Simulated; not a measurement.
All-electron atom: Hs0.75+ in [Rn] 5f14 7s2 6d(up 3, down 2.25) (fractional occupations, a model configuration). Method: scalar-relativistic Kohn-Sham, PBEsol, spin-polarised, spherical densities, finite nucleus; Fermi nuclear charge, rms radius 5.97 fm (estimated from 0.836 A^(1/3) + 0.57 fm); computed with a radial shooting solver on a logarithmic mesh with Libxc functionals.

Unscreened Slater integrals over Kohn-Sham orbitals (hartree). They are taken over the spin-up orbitals.

F0(6d,6d): 0.45824
F2(6d,6d): 0.24018
F4(6d,6d): 0.15912
F0(6d,7s): 0.38245
G2(6d,7s): 0.14244
F0(6d,5f): 0.58061
F2(6d,5f): 0.16576
F4(6d,5f): 0.081525
G1(6d,5f): 0.061208
G3(6d,5f): 0.052621
G5(6d,5f): 0.041727
F0(7s,7s): 0.34310
F0(7s,5f): 0.43778
G3(7s,5f): 0.018961
F0(5f,5f): 1.1281
F2(5f,5f): 0.57138
F4(5f,5f): 0.37900
F6(5f,5f): 0.28082

Derived for the open shells (J is the average intra-shell exchange parameter used in DFT+U). 6d: Racah B = F2/49 - 5 F4/441 = 0.003098 hartree, C = 35 F4/441 = 0.01263 hartree, C/B = 4.08, F4/F2 = 0.662, J = (F2 + F4)/14 = 0.02852 hartree.

The calculation behind this took 0.81 s on one thread (processor not recorded).
